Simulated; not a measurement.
B(F)(Cl)2(NH3) (BCl2FH3N), SMILES FB(Cl)Cl.N (of its parts, which are bonded in the computed structure), neutral, multiplicity 1.

Coordinates come from a B3LYP-D3(BJ)/def2-SVP optimisation. The structure was generated by enumeration; whether it is a known compound was not checked.

Two levels are set side by side: PBE/def2-SVPD and CAM-B3LYP/def2-SVPD. Energy differences of separate SCF runs at the same geometry; the states with an electron removed or added have multiplicity 2 and 2. Differences are taken from unrounded values.

| quantity | CAM-B3LYP | PBE | PBE minus CAM-B3LYP |
|---|---|---|---|
| vertical ionisation energy (eV) | 10.76 | 10.15 | -0.62 |
| vertical singlet–triplet gap (eV) | 7.38 | 6.57 | -0.81 |
